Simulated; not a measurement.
The numbers below are computed, except where a source is named.
Ionisation ladder of radon, from Rn I to Rn XXII. Each ion is in the ground configuration listed by NIST, and IE = E(next ion) - E(this ion). Level of theory: Dirac Kohn-Sham, PBE, spin-unpolarised, spherical densities, finite nucleus; open shells fill j = l - 1/2 first; Fermi nuclear charge, rms radius 5.6915 fm (a radial shooting solver on a logarithmic mesh with Libxc functionals).

species,configuration,E (hartree),"IE, Delta-SCF (eV)",-e(HOMO) (eV),HOMO,<r> HOMO (bohr),"IE, NIST (eV)",kind,error (eV)
Rn I,[Rn],-23611.9894,10.694,6.791,6p3/2,2.60,10.749,exp.,-0.054
Rn II,[Hg] 6p5,-23611.5964,19.061,14.748,6p3/2,2.44,19.0,theory,+0.071
Rn III,[Hg] 6p4,-23610.8960,28.114,23.486,6p3/2,2.33,29,semi-emp.,-1.286
Rn IV,[Hg] 6p3,-23609.8628,37.721,32.834,6p3/2,2.23,37,theory,+0.821
Rn V,[Hg] 6p2,-23608.4766,53.509,47.910,6p1/2,1.96,53,theory,+0.609
Rn VI,[Hg] 6p1,-23606.5101,64.989,59.180,6p1/2,1.90,64,theory,+0.989
Rn VII,[Hg],-23604.1219,91.630,85.049,6s1/2,1.68,88,theory,+3.630
Rn VIII,[Xe] 4f14 5d10 6s1,-23600.7545,105.02,98.269,6s1/2,1.65,102,theory,+3.0
Rn IX,[Xe] 4f14 5d10,-23596.8951,154.81,144.59,5d5/2,1.05,154,theory,+0.8
Rn X,[Xe] 4f14 5d9,-23591.2061,175.63,165.12,5d5/2,1.03,174,theory,+1.7
Rn XI,[Xe] 4f14 5d8,-23584.7518,197.02,186.23,5d5/2,1.01,195,theory,+2.0
Rn XII,[Xe] 4f14 5d7,-23577.5114,218.95,207.90,5d5/2,0.997,218,theory,+0.9
Rn XIII,[Xe] 4f14 5d6,-23569.4652,241.38,230.08,5d5/2,0.981,240,theory,+1.4
Rn XIV,[Xe] 4f14 5d5,-23560.5945,264.30,252.76,5d5/2,0.966,264,theory,+0.3
Rn XV,[Xe] 4f14 5d4,-23550.8816,293.93,281.94,5d3/2,0.932,293,theory,+0.9
Rn XVI,[Xe] 4f14 5d3,-23540.0797,318.22,306.00,5d3/2,0.919,317,theory,+1.2
Rn XVII,[Xe] 4f14 5d2,-23528.3853,342.94,330.51,5d3/2,0.907,342,theory,+0.9
Rn XVIII,[Xe] 4f14 5d1,-23515.7824,368.07,355.44,5d3/2,0.895,367,theory,+1.1
Rn XIX,[Xe] 4f14,-23502.2560,475.84,462.04,5p3/2,0.817,488,theory,-12.2
Rn XX,[Kr] 4d10 4f14 5s2 5p5,-23484.7693,503.62,489.68,5p3/2,0.810,520,theory,-16.4
Rn XXI,[Kr] 4d10 4f14 5s2 5p4,-23466.2615,531.69,517.61,5p3/2,0.802,550,theory,-18.3
Rn XXII,[Kr] 4d10 4f14 5s2 5p3,-23446.7221,560.04,545.82,5p3/2,0.795,580,theory,-20.0

Reference values: NIST Atomic Spectra Database (exp. = measured, semi-emp. = semi-empirical, theory = theoretical value adopted there). Errors are taken from the NIST values before rounding. The ionisation energy per charge of the ion left behind rises most, in proportion, at Rn IX ([Xe] 4f14 5d10), from 13.128 to 17.201 eV. Spin polarisation and multiplet splitting are left out, so open shells lie too high by an amount that depends on their filling.

Beside tabulated values, note that spin-unpolarised runs miss the spin-polarisation part of the exchange energy of open shells.

Timing: 23 timed runs behind this took 0.13 to 3.3 s of wall time each (median 0.16 s), on one thread (processor not recorded).
